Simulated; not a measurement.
Values are calculated unless marked as measured or tabulated.
Correlation energies from several functionals, in hartree. Species: Te4+ [Kr] 4d10 5s2; Eu [Xe] 4f7 6s2; Ar [Ar]. Code: a radial shooting solver on a logarithmic mesh with Libxc functionals. Model: non-relativistic Kohn-Sham, LDA (Slater exchange, Perdew-Wang correlation), spin-polarised, spherical densities, point nucleus. Every spin shell is full or empty, so the densities are truly spherical. Functionals are evaluated on that one density, not self-consistently.

functional     Te4+       Eu        Ar
PW92        -4.7781  -6.1736   -1.4232
VWN5        -4.7990  -6.1997   -1.4296
PZ          -4.7773  -6.1668   -1.4212
PBE         -2.6442  -3.5213  -0.70328
PBEsol      -2.9921  -3.9698  -0.81653
LYP         -2.5133  -3.2464  -0.75160
AM05        -4.4554  -5.7798   -1.2928
OP (B88)    -2.4462  -3.1557  -0.72556
TPSS        -2.6468  -3.5234  -0.70769
SCAN        -2.6407  -3.5704  -0.69222
B95         -3.2652  -4.3434  -0.81495

Timing: 3 timed runs behind this needed 0.11 to 0.23 s of wall time each, on one thread (processor not recorded).
